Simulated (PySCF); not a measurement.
From one molecule to another.

First species: C4H10OS2Si.
Atom-mapped SMILES: `[CH3:1][O:2][Si@H:3]([SH:4])[CH2:5][C:6]([CH3:7])=[S:8]` (hydrogens: H9, H10, H11 on C1; H12 on Si3; H13 on S4; H14, H15 on C5; H16, H17, H18 on C7)

Cartesian coordinates in Å at the GFN2-xTB level; atoms count from 1:
```xyz
18
C4H10OS2Si angstrom
C      3.185   -0.875   -0.150
O      1.884   -0.677   -0.630
Si     0.825    0.456   -0.196
S      0.668    0.437    1.954
C     -0.783   -0.136   -1.043
C     -1.920    0.583   -0.446
C     -2.745   -0.153    0.551
S     -2.204    2.152   -0.790
H      3.524   -1.850   -0.499
H      3.199   -0.851    0.940
H      3.849   -0.097   -0.530
H      1.197    1.810   -0.583
H     -0.273    1.361    2.053
H     -0.681    0.117   -2.096
H     -0.891   -1.216   -0.944
H     -3.235   -1.002    0.072
H     -3.502    0.496    0.985
H     -2.106   -0.549    1.342
```

Second species: C₆H₆F₃NS.
SMILES with atom numbers: `[N:1]#[C:2][C@@H:3]1[CH2:4][CH2:5][C@H:6]1[S:7][C:8]([F:9])([F:10])[F:11]` (hydrogens: H12 on C3; H13, H14 on C4; H15, H16 on C5; H17 on C6)

Structure used (GFN2-xTB), in Å, numbered top down from 1:
```xyz
17
C6H6F3NS angstrom
N     -2.426    1.636    2.300
C     -1.952    1.267    1.327
C     -1.347    0.761    0.128
C     -1.818   -0.634   -0.347
C     -0.351   -1.078   -0.456
C      0.074    0.188    0.298
S      1.370    1.224   -0.473
C      2.797    0.210    0.024
F      2.880    0.085    1.351
F      3.926    0.751   -0.408
F      2.722   -1.030   -0.471
H     -1.398    1.519   -0.657
H     -2.389   -0.638   -1.272
H     -2.372   -1.168    0.421
H      0.013   -1.094   -1.481
H     -0.091   -2.016    0.028
H      0.354    0.029    1.339
```

Levels: PBE0/pcSseg-1 for dipole moment, HOMO energy, LUMO energy and HOMO–LUMO gap; GFN2-xTB for rotational constant A and rotational constant C. Geometries: GFN2-xTB. All species are isolated and taken at one optimised geometry, non-relativistic unless stated; the electronic structure was computed with PySCF and density fitting.

The conformers computed, where there is a choice (atom-mapped SMILES and torsion angles):
- `[CH3:1][O:2][Si@H:3]([SH:4])[CH2:5][C:6]([CH3:7])=[S:8]`: C1–O2–Si3–S4 -51°, O2–Si3–C5–C6 165°, Si3–C5–C6–C7 -102°, H–S4–Si3–O2 -177°
- `[N:1]#[C:2][C@@H:3]1[CH2:4][CH2:5][C@H:6]1[S:7][C:8]([F:9])([F:10])[F:11]`: C5–C6–S7–C8 -79°, C6–S7–C8–F9 -59°

Question: Which has the higher dipole moment?

Answer: The second: 3.62 D against 2.52 D, a difference of 1.10 D.

Question: Which of the two has the higher LUMO energy, and by how much?

Answer: The second: -0.60 eV against -1.92 eV, a difference of 1.32 eV.

Question: Which of the two has the higher HOMO energy, and by how much?

Answer: The first: -6.32 eV against -7.86 eV, a difference of 1.54 eV.

Question: Which has the higher rotational constant C?

Answer: The first: 0.610 GHz against 0.490 GHz, a difference of 0.120 GHz.

Question: Which of the two has the higher rotational constant A, and by how much?

Answer: The first: 1.949 GHz against 1.897 GHz, a difference of 0.052 GHz.

Question: Which of the two has the higher HOMO–LUMO gap, and by how much?

Answer: The second: 7.26 eV against 4.40 eV, a difference of 2.86 eV.

On the first: The dipole equals about 8.4 × 10⁻³⁰ C·m (1 D = 3.33564 × 10⁻³⁰ C·m).

On the second: A dipole of 3.62 D is allowed in C1, and pure rotational transitions are dipole-allowed. In atomic units the dipole is 1.43 e·bohr (1 au = 2.5417 D).

Of two timed runs behind this (PBE0/pcSseg-1 NMR shielding; inputs of 17 to 18 atoms), the shorter needed 53 s of wall time and the longer 61 s, on one thread of Intel Xeon Platinum 8488C (where recorded). Some hosts were shared with other jobs.
